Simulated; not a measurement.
A set of 12 reactions (hydrogenolysis), with CCSD(T)/CBS values in kJ/mol:

| reaction | ΔE |
| --- | --- |
| `S[SiH]1[NH][GeH2]1` + H₂ → `[NH]1[SiH2][GeH2]1` + H₂S | 52.5 |
| `C=C[Se]C=N` + H₂ → `N=C[SeH]` + `C=C` | -51.1 |
| `C[Si](C)(C)[Al]([F])[F]` + H₂ → `C[SiH](C)C` + `[F][AlH][F]` | -18.4 |
| `CC(=N)C(C)=O` + H₂ → `CC(=N)C=O` + CH₄ | -28.9 |
| `N[Si](O)(Cl)[SbH2]` + H₂ → `N[SiH](O)Cl` + `[SbH3]` | 13.1 |
| `O[SiH2]S[Si](O)(O)O` + H₂ → `O[SiH](O)O` + `O[SiH2]S` | 57.1 |
| `O[SiH2][TeH]` + H₂ → `[SiH3][TeH]` + H₂O | 70.0 |
| `[CH3][AlH][SiH2]C` + H₂ → `[CH3][AlH][SiH3]` + CH₄ | -33.9 |
| `N#CC(C#N)=C(C#N)C#N` + H₂ → `N#CC=C(C#N)C#N` + `C#N` | -74.7 |
| `[F][In]([F])[SH]` + H₂ → `[F][InH][SH]` + H–F | 20.9 |
| `CC(C)B(O)O` + H₂ → `CCB(O)O` + CH₄ | -70.6 |
| `C[Si](N)(F)P` + H₂ → `C[SiH](F)P` + NH₃ | 54.4 |

Gas-phase electronic energies from the program, PBE0-D4/def2-TZVP geometries. CCSD(T)/CBS adds triple-zeta CCSD(T) − MP2 to the extrapolated MP2 energy (def2 sets, frozen cores). This one scheme is used for every species. DFT in def2-TZVPP. B3LYP here is the variant with VWN-RPA as its local correlation; programs differ in this. def2 core potentials past Kr. For Ge, In, Sb, Se, Te outer-core shells are correlated without core-valence functions, which leaves a few kJ/mol of doubt a bond. Scalar relativity is left out up to krypton. One conformer a species, not always the lowest.

Give the mean, mean absolute and largest difference (level minus CCSD(T)/CBS, kJ/mol) for: PBE-D4, r2SCAN-D4, PBE0-D4, ωB97M-V, B2PLYP, r2SCAN, B3LYP, HF/def2-TZVPP, MP2/def2-TZVPP, CCSD/def2-TZVPP, CCSD(T)/def2-TZVPP, HF/def2-QZVPP, MP2/def2-QZVPP, CCSD/CBS(def2). (Best estimate.)

The calculation gave: 
| level | mean | mean absolute | largest |
| --- | --- | --- | --- |
| PBE-D4 | 6.1 | 7.0 | 20.8 |
| r2SCAN-D4 | 4.7 | 5.4 | 14.3 |
| PBE0-D4 | 1.0 | 4.2 | 10.5 |
| ωB97M-V | -1.5 | 2.7 | -7.7 |
| B2PLYP | -5.1 | 6.4 | -12.8 |
| r2SCAN | 2.8 | 4.5 | 12.2 |
| B3LYP | -10.3 | 10.5 | -24.1 |
| HF/def2-TZVPP | -25.2 | 25.2 | -42.4 |
| MP2/def2-TZVPP | 4.5 | 5.2 | 17.1 |
| CCSD/def2-TZVPP | -8.3 | 8.3 | -17.5 |
| CCSD(T)/def2-TZVPP | -2.8 | 3.2 | -10.6 |
| HF/def2-QZVPP | -25.1 | 25.1 | -42.6 |
| MP2/def2-QZVPP | 6.1 | 6.4 | 15.8 |
| CCSD/CBS(def2) | -5.5 | 5.5 | -9.6 |

The largest T1 diagnostic in the set is 0.016, for `[F][In]([F])[SH]` (customary mark 0.02).

CCSD(T)/CBS is a level of theory with its own doubt, and the functionals carry their triple-zeta basis error, so these figures describe this set and don't rank the functionals.

Wall times of runs on species here (2 to 16 atoms): PBE-D4/def2-TZVPP single point (35 runs), 0.1 to 4.8 s each on 2 to 4 threads, plus one NVIDIA H100 GPU for 4 of the runs; CCSD(T)/def2-QZVPP single point (11 runs), 0.15 to 14 s each on 2 threads, plus one NVIDIA H100 GPU for 3 of the runs; PBE0-D4/def2-TZVP relaxation (35 runs), 0.15 to 69 s each on 2 to 4 threads, plus one NVIDIA H100 GPU for 4 of the runs; PBE0-D4/def2-TZVP vibrational analysis (31 runs), 0.15 s to 4.5 min each on 2 to 4 threads, plus one NVIDIA H100 GPU for 2 of the runs. They ran on various AMD EPYC, Arm Neoverse and Intel Xeon processors (where recorded). Some hosts and some GPUs were shared, so the times are rough. The program was a development build.
